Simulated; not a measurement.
Ra22+, configuration [Kr] 4d10 4f14 5s2 5p4 (the NIST ground configuration).

Method: scalar-relativistic Kohn-Sham, BLYP, spin-polarised, spherical densities, finite nucleus; open shells are filled with parallel spins first (spin-orbit coupling, left out, can overturn this in heavy ions); Fermi nuclear charge, rms radius 5.7211 fm; computed with a radial shooting solver on a logarithmic mesh with Libxc functionals.

Energy parts (eV):
part                       energy
total                  -674320.18
kinetic                 779469.20
electron-nucleus      -1661031.40
Hartree                 218607.04
exchange-correlation    -11365.03

Orbitals (lengths in bohr, moments of r in powers of bohr; <r^-3> diverges for s and p1/2):
orbital  occ.  eigenvalue (eV)  <r^-3>  <1/r>
1s up       1        -104659.9       -  113.5
1s down     1        -104659.4       -  113.5
2s up       1        -19665.48       -  26.73
2s down     1        -19665.19       -  26.73
2p up       3        -16663.04   39430  22.83
2p down     3        -16662.60   39430  22.83
3s up       1        -5261.840       -  9.891
3s down     1        -5261.493       -  9.891
3p up       3        -4417.523    9417  8.783
3p down     3        -4417.135    9417  8.783
3d up       5        -3633.774    1088  8.192
3d down     5        -3633.394    1088  8.192
4s up       1        -1666.058       -  4.315
4s down     1        -1665.419       -  4.315
4p up       3        -1388.089    2442  3.842
4p down     3        -1387.405    2443  3.842
4d up       5        -1091.141   256.3  3.479
4d down     5        -1090.354   256.6  3.481
4f up       7        -770.4646   56.68  3.146
4f down     7        -769.5746   56.83  3.150
5s up       1        -706.7123       -  2.037
5s down     1        -702.8126       -  2.042
5p up       3        -612.4035   679.8  1.829
5p down     1        -608.2408   682.1  1.831
5d up       0        -504.2064   68.39  1.628
5d down     0        -500.1128   68.22  1.626
6s up       0        -394.8912       -  1.169
6s down     0        -393.1108       -  1.161

The highest occupied level is 5p down at -608.24 eV. For comparison, the ionisation energy in NIST's Atomic Spectra Database is 630 eV (theoretical). In exact Kohn-Sham theory the highest level is minus the ionisation energy, but local and semilocal functionals leave it too shallow, through self-interaction and a potential that decays too fast; potentials with the right tail come closer. Summed over all electrons, <r^2> = 9.225 bohr^2, which gives a Langevin (diamagnetic) susceptibility term of -7.31 x 10^-6 cm^3/mol. Spin moment in Bohr magnetons: 2. The density falls to 0.001 e/bohr^3 at r = 1.64 bohr. The spin density at the nucleus is -37.58 e/bohr^3 (1s -14.82, 2s 4.42, 3s 5.74, 4s 2.34, 5s -35.27). The electron density at the nucleus is 4.851e+06 e/bohr^3 (large components only).

Cost: the calculation behind this took 0.29 s of wall time on one thread (processor not recorded).
